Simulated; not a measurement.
Results of a calculation; reference values are marked as such.
Cf, configuration [Rn] 5f9.5 7s2 7p0.5 (fractional occupations, a model configuration). Code: a radial shooting solver on a logarithmic mesh with Libxc functionals. Model: Dirac Kohn-Sham, BLYP, spin-unpolarised, spherical densities, point nucleus; open shells are shared between the two j in proportion to 2j + 1.

X-ray form factor f0, the Fourier transform of the density (f0(0) = 98):

sin(theta)/lambda (1/angstrom),f0 (electrons)
0.05,96.276
0.1,92.458
0.15,87.958
0.2,83.253
0.25,78.543
0.3,73.991
0.4,65.818
0.5,59.071
0.6,53.519
0.8,44.865
1,38.368
1.25,32.112
1.5,27.087
2,19.683

Run time: the run behind this took 0.27 s of wall time on one thread (processor not recorded).
